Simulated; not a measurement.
Relaxation of CH8ClInSi2 (13 atoms, charge 0, multiplicity 1), to a largest force component of 0.015 eV/Å in at most 40 steps.

Computed with RKS BLYP-D4/def2-SVP.

```xyz
13
Properties=species:S:1:pos:R:3:forces:R:3
C -1.514 0.760 1.388 -1.41 2.47 -0.43
Si -0.224 0.905 0.084 0.21 1.20 0.43
Si 0.775 -1.067 -0.083 1.51 -0.11 1.01
Cl -0.521 -2.526 -0.581 -1.30 -1.40 -0.40
In 2.601 -0.877 -1.837 496.42 33.05 -364.73
H -1.114 0.556 2.355 0.48 -0.50 1.29
H -2.048 1.788 1.460 0.50 -1.16 -0.02
H -2.259 0.044 1.078 -0.67 -0.77 -0.01
H 0.758 1.956 0.512 0.18 0.06 -0.12
H -0.814 1.253 -1.191 -0.37 0.32 -0.85
H 1.403 -1.401 1.250 -0.12 -0.11 0.02
H 0.798 -0.521 -2.892 0.89 -0.19 0.37
H 2.179 -0.905 -1.529 -496.31 -32.85 363.44
```

Q: Where does it end, and by what steps?

A: The run ended unconverged. After 39 steps the energy has fallen by 111.427 eV; In5 moved furthest, 2.61 Å. The start is strongly strained (largest force component 496 eV/Å), so its close contacts needn't be bonds. Parted: Si3–In5 (2.54 → 3.83 Å), In5–H13 (0.52 → 4.20 Å). Joined: Si3–H13 (2.02 → 1.49 Å).

| step | energy less start (eV) | largest force component (eV/Å) | accepted |
| --- | --- | --- | --- |
| 0 | 0.0000 | 496.422 | yes |
| 2 | -99.3464 | 32.441 | yes |
| 4 | -109.1793 | 6.271 | yes |
| 6 | -110.5116 | 2.205 | yes |
| 8 | -111.0421 | 0.560 | yes |
| 10 | -111.1470 | 0.288 | yes |
| 12 | -111.1799 | 0.232 | yes |
| 14 | -111.2349 | 0.196 | yes |
| 16 | -111.2761 | 0.178 | yes |
| 18 | -111.2928 | 0.187 | yes |
| 20 | -111.3005 | 0.064 | yes |
| 22 | -111.3119 | 0.138 | yes |
| 24 | -111.3298 | 0.154 | yes |
| 26 | -111.3505 | 0.133 | yes |
| 28 | -111.3777 | 0.113 | yes |
| 30 | -111.4080 | 0.097 | yes |
| 32 | -111.3932 | 0.490 | no |
| 34 | -111.4229 | 0.105 | yes |
| 36 | -111.4261 | 0.063 | yes |
| 38 | -111.4267 | 0.022 | yes |
| 39 | -111.4268 | 0.019 | yes |

```xyz
13
Properties=species:S:1:pos:R:3
C -1.550 0.855 1.272
Si -0.173 0.756 -0.042
Si 1.161 -1.159 0.294
Cl 0.530 -2.639 -1.138
In 0.571 -0.455 -3.424
H -1.122 0.956 2.291
H -2.212 1.726 1.089
H -2.175 -0.062 1.253
H 0.664 2.000 -0.021
H -0.851 0.626 -1.391
H 0.859 -1.832 1.611
H 1.677 0.186 -1.972
H 2.643 -0.995 0.193
```

Time of the run: 2 min on 2 threads of Intel(R) Xeon(R) Platinum 8488C (Sapphire Rapids), on a shared host, peak memory 0.22 GiB.
